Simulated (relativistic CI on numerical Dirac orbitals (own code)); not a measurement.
**Sensitivity of the levels of Ac23+ to α and to the nuclear radius**

Computed by Dirac-Coulomb-Breit CI, orbitals from a KLI potential per configuration, derivatives by finite differences, unscaled Slater integrals, QED left out (own radial code, finite nucleus).

CI space (outside the closed core [Kr] 4d10 4f14): 5s2.5p4, 5s.5p5, 5s2.5p3.5d, 5p6, 5s.5p4.5d, 5s2.5p3.5f. Double excitations out of closed p, d and f shells are left out; levels of such configurations are missing from the list, as are those of other unlisted configurations, and high levels can miss mixing partners.

With x = (α/α₀)² − 1 an excitation energy changes as ω = ω₀ + qx; K = 2q/ω₀ is the relative enhancement. Terms are leading LS components, so labels can repeat. The field-shift factor is F = δν/δ⟨r²⟩ for the transition from the lowest level.

Lowest level 5s2.5p4 3P_2.

```tsv
Level	ω₀ (cm⁻¹)	q (cm⁻¹)	F (GHz/fm²)
5s2.5p4 1S_0	47414	2957	-1.57
5s2.5p4 3P_1	413171	580700	-233
5s2.5p4 1D_2	435157	578700	-232
5s2.5p3.5d 3F°_2	749421	35620	14.9
5s2.5p3.5d 3D°_1	761563	58120	-56.1
5s2.5p3.5d 3P°_0	763257	32320	36.6
5s2.5p3.5d 3F°_3	766942	35140	37.9
5s2.5p3.5d 3P°_2	829164	241200	-481
5s2.5p3.5d 3F°_4	831008	105300	43.8
5s2.5p4 3P_0	867937	1.159e+06	-476
5s2.5p3.5d 3D°_3	903010	121800	34
5s2.5p3.5d 3P°_1	910338	179200	-193
5s.5p5 3P°_2	943396	553100	-1580
```

At this charge energies of transitions that change n are usually good to better than 1 %, and those within a shell (Δn = 0) to a few per cent.

Question: Which transition from the lowest level has the largest |K|?

Answer: 5s2.5p4 3P_1 at 413171 cm⁻¹, K = 2.81.
